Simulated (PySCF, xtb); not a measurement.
C4H6F2, SMILES CC(C)=C(F)F.

Harmonic wavenumbers (cm⁻¹) from xtb with GFN2-xTB at its own minimum, in rising order: 104, 138, 176, 216, 324, 345, 459, 489, 503, 744, 983, 985, 990, 1079, 1157, 1159, 1266, 1403, 1412, 1465, 1472, 1475, 1481, 1797, 3010, 3012, 3022, 3027, 3063, 3064.

**Question.** What does PBE-D3(BJ)/def2-SVP (PySCF) give at its own minimum? (Estimate from the structure and the level; the computed values follow.)

**Answer.** 151, 162, 176, 236, 318, 330, 513, 526, 584, 731, 938, 953, 956, 1045, 1158, 1231, 1279, 1352, 1354, 1398, 1405, 1414, 1417, 1776, 2953, 2957, 3018, 3019, 3089, 3089. Paired by order, the mean absolute difference is 36 cm⁻¹ and the zero-point energies are 56.9 and 56.5 kcal/mol.
